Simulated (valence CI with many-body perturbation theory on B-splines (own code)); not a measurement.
## E1 transitions of Ds78+

Method: configuration interaction combined with many-body perturbation theory (CI+MBPT): four valence electrons over a frozen Dirac-Fock core [Ar] 3d10, radial functions for each j: 11 s, 11 p, 10 d, 8 f, 5 g, 2 h, with the one-electron correlation potential Σ1 (screened to all orders), the two-electron term Σ2, the three-electron term Σ3, Breit, model QED; selected single and double excitations, second order for the rest, scaled by the run's own slope (own B-spline code, finite nucleus).

The last digits are not significant, and no measured levels were compared; by estimate large intervals hold to a few tenths of a per cent, small ones and those within an open d or f shell to about a per cent. Among the levels kept, up to 590 cm⁻¹ of a level comes from second order outside the variational space, and about a tenth of that is noise between levels of different J, which matters for small intervals.

Lines 51 to 100 of 573 in falling wavelength, among levels below 23214 × 10³ cm⁻¹, chosen from the strongest by gf and those to the six lowest levels. Wavelengths and rates use the calculated energies. Electric multipoles are in the length gauge with retardation, E1 and E2 with the static RPA response of the core. Weak lines are less certain than strong ones. Lines between different terms over intervals too small for the method are left out, as are lines whose strength nearly cancels. Where a level lies close to another of its J and parity, the split of strength between their lines is uncertain. The highest levels of a list are the least certain.

Levels are named by their leading jj configuration (3d3/2^4 stands for four electrons in 3d with j = 3/2), which in mixed levels can hold well under half, so a name can repeat and another be missing. Letters in brackets count levels of one name in rising energy.

```csv
λ vac (nm),Upper,Lower,A (s⁻¹),S (a.u.) with core polarisation,S without
5.801,(4p1/2^2 4p3/2 4d5/2) J=2,(4s 4p1/2 4p3/2 4d5/2) J=2 [b],6.66e+10,3.21e-02,3.37e-02
5.791,(4s 4p1/2^2 4d5/2) J=2,(4s^2 4p1/2 4d5/2) J=3,1.04e+11,5.01e-02,5.25e-02
5.783,(4s 4p1/2^2 4d3/2) J=2,(4s^2 4p1/2 4d3/2) J=2,7.01e+10,3.35e-02,3.51e-02
5.767,(4s 4p1/2 4p3/2 4f7/2) J=4 [c],(4s^2 4p3/2 4f7/2) J=4,3.59e+10,3.05e-02,3.20e-02
5.761,(4s 4p1/2 4p3/2 4d5/2) J=3 [d],(4s^2 4p3/2 4d5/2) J=3,6.09e+10,4.02e-02,4.22e-02
5.745,(4s 4p1/2 4p3/2 4f7/2) J=3 [c],(4s^2 4p3/2 4f7/2) J=4,7.71e+10,5.05e-02,5.29e-02
5.744,(4s 4p1/2 4d3/2 4d5/2) J=3 [c],(4s^2 4d3/2 4d5/2) J=4,4.99e+10,3.27e-02,3.42e-02
5.741,(4p1/2^2 4d3/2 4d5/2) J=3,(4s 4p1/2 4d3/2 4d5/2) J=4 [b],5.16e+10,3.37e-02,3.54e-02
5.739,(4p1/2^2 4d3/2^2) J=2,(4s 4p1/2 4d3/2^2) J=3,1.27e+11,5.94e-02,6.23e-02
5.719,(4s 4p1/2 4p3/2 4f7/2) J=4 [c],(4s^2 4p3/2 4f7/2) J=3,3.16e+10,2.63e-02,2.75e-02
5.715,(4s 4p1/2 4p3/2 4d5/2) J=4 [b],(4s^2 4p3/2 4d5/2) J=4,3.83e+10,3.17e-02,3.33e-02
5.709,(4p1/2^2 4d3/2 4d5/2) J=4,(4s 4p1/2 4d3/2 4d5/2) J=4 [b],3.23e+10,2.67e-02,2.80e-02
5.697,(4s 4p1/2 4p3/2 4f7/2) J=5 [c],(4s^2 4p3/2 4f7/2) J=5,6.23e+10,6.25e-02,6.55e-02
5.685,(4s 4p1/2 4p3/2 4d5/2) J=2 [d],(4s^2 4p3/2 4d5/2) J=3,7.99e+10,3.62e-02,3.80e-02
5.668,(4s 4p1/2 4p3/2 4f5/2) J=2 [d],(4s^2 4p3/2 4f5/2) J=3,5.53e+10,2.48e-02,2.60e-02
5.657,(4s 4p1/2 4p3/2 4f5/2) J=3 [e],(4s^2 4p3/2 4f5/2) J=4,6.92e+10,4.33e-02,4.54e-02
5.643,(4s 4p1/2 4p3/2 4f7/2) J=4 [d],(4s^2 4p3/2 4f7/2) J=5,6.74e+10,5.38e-02,5.64e-02
5.630,(4p1/2^2 4p3/2 4d5/2) J=2,(4s 4p1/2 4p3/2 4d5/2) J=3 [b],8.68e+10,3.82e-02,4.01e-02
5.625,(4p1/2^2 4p3/2 4d5/2) J=3,(4s 4p1/2 4p3/2 4d5/2) J=4 [c],7.54e+10,4.64e-02,4.87e-02
5.591,(4s 4p1/2^2 4p3/2) J=1,(4s^2 4p1/2 4p3/2) J=2,1.27e+11,3.30e-02,3.46e-02
5.564,(4s 4p1/2 4p3/2^2) J=2 [b],(4s^2 4p3/2^2) J=2,7.57e+10,3.22e-02,3.38e-02
5.549,(4p1/2^2 4d3/2 4d5/2) J=4,(4s 4p1/2 4d3/2 4d5/2) J=5,1.38e+11,1.05e-01,1.10e-01
5.533,(4s 4p1/2 4p3/2 4d5/2) J=3 [c],(4s^2 4p3/2 4d5/2) J=4,8.02e+10,4.70e-02,4.93e-02
5.454,(4p1/2^2 4p3/2^2) J=2,(4s 4p1/2 4p3/2^2) J=3,1.44e+11,5.77e-02,6.06e-02
5.450,(4s 4p1/2 4p3/2 4d5/2) J=4 [c],(4s^2 4p3/2 4d5/2) J=4,3.24e+10,2.33e-02,2.44e-02
5.433,(4s 4p1/2 4p3/2 4d3/2) J=2 [d],(4s^2 4p3/2 4d3/2) J=3,8.85e+10,3.50e-02,3.67e-02
5.425,(4s 4p1/2^2 4p3/2) J=1,(4s^2 4p1/2 4p3/2) J=1,3.87e+10,9.16e-03,9.59e-03
5.421,(4p1/2^2 4p3/2 4d5/2) J=4,(4s 4p1/2 4p3/2 4d5/2) J=5,1.45e+11,1.02e-01,1.07e-01
5.368,(4p1/2^2 4p3/2 4d5/2) J=3,(4s 4p1/2 4p3/2 4d5/2) J=4 [b],5.98e+10,3.19e-02,3.35e-02
5.361,(4p1/2^2 4p3/2 4d3/2) J=3,(4s 4p1/2 4p3/2 4d3/2) J=4,1.67e+11,8.91e-02,9.35e-02
5.321,(4p1/2^2 4d3/2^2) J=2,(4s 4p1/2 4d3/2^2) J=2 [a],5.92e+10,2.20e-02,2.31e-02
5.304,(4p1/2^2 4d3/2 4d5/2) J=3,(4s 4p1/2 4d3/2 4d5/2) J=4 [a],7.71e+10,3.97e-02,4.17e-02
5.296,(4p1/2^2 4p3/2 4d3/2) J=2,(4s 4p1/2 4p3/2 4d3/2) J=3 [a],1.12e+11,4.12e-02,4.32e-02
5.020,(4p1/2^2 4p3/2 4d5/2) J=4,(4s 4p1/2 4p3/2 4d5/2) J=4 [a],5.76e+10,3.24e-02,3.39e-02
4.956,(4p1/2^2 4p3/2 4d3/2) J=1,(4s 4p1/2 4p3/2 4d3/2) J=2 [a],1.09e+11,1.97e-02,2.06e-02
4.675,(4s 4p1/2^2 4d3/2) J=1,(4s 4p1/2^2 4p3/2) J=1,7.11e+10,1.08e-02,1.12e-02
4.547,(4s 4p1/2^2 4d3/2) J=2,(4s 4p1/2^2 4p3/2) J=1,1.54e+10,3.58e-03,3.74e-03
4.428,(4s^2 4p1/2 4d3/2) J=2,(4s^2 4p1/2 4p3/2) J=2,6.47e+10,1.39e-02,1.44e-02
4.411,(4s 4p1/2 4d3/2 4d5/2) J=4 [b],(4s 4p1/2 4p3/2 4d5/2) J=4 [b],6.25e+10,2.38e-02,2.48e-02
4.323,(4s^2 4p1/2 4d3/2) J=2,(4s^2 4p1/2 4p3/2) J=1,4.15e+09,8.27e-04,8.57e-04
4.289,(4s 4p1/2^2 4d3/2) J=1,(4s 4p1/2^2 4p3/2) J=2,2.08e+10,2.43e-03,2.53e-03
4.252,(4p1/2^2 4d3/2 4d5/2) J=4,(4p1/2^2 4p3/2 4d5/2) J=4,1.11e+11,3.79e-02,3.94e-02
4.181,(4s 4p1/2^2 4d3/2) J=2,(4s 4p1/2^2 4p3/2) J=2,7.51e+10,1.36e-02,1.41e-02
4.177,(4s 4p1/2 4d3/2 4d5/2) J=5,(4s 4p1/2 4p3/2 4d5/2) J=5,8.44e+10,3.34e-02,3.47e-02
3.858,(4s^2 4p1/2 4d3/2) J=1,(4s^2 4p1/2 4p3/2) J=1,4.75e+10,4.04e-03,4.19e-03
3.680,(4s^2 4d3/2 4f7/2) J=5,(4s^2 4p3/2 4f5/2) J=4,9.68e+10,2.62e-02,2.71e-02
3.621,(4s 4p1/2 4p3/2 4f7/2) J=5 [b],(4s 4p1/2 4p3/2 4d5/2) J=4 [c],6.86e+10,1.77e-02,1.82e-02
3.620,(4s 4p1/2 4p3/2 4f7/2) J=3 [c],(4s 4p1/2 4p3/2 4d5/2) J=2 [d],3.02e+11,4.95e-02,5.12e-02
3.614,(4s^2 4p3/2 4f7/2) J=3,(4s^2 4p3/2 4d5/2) J=3,1.20e+11,1.96e-02,2.03e-02
3.598,(4s 4p1/2 4p3/2 4f7/2) J=4 [c],(4s 4p1/2 4p3/2 4d5/2) J=3 [d],2.24e+11,4.63e-02,4.79e-02
```

The run behind this took 2.2 min (wall time) on one thread of Arm Neoverse V2. The host was shared with other jobs, which can slow a run.
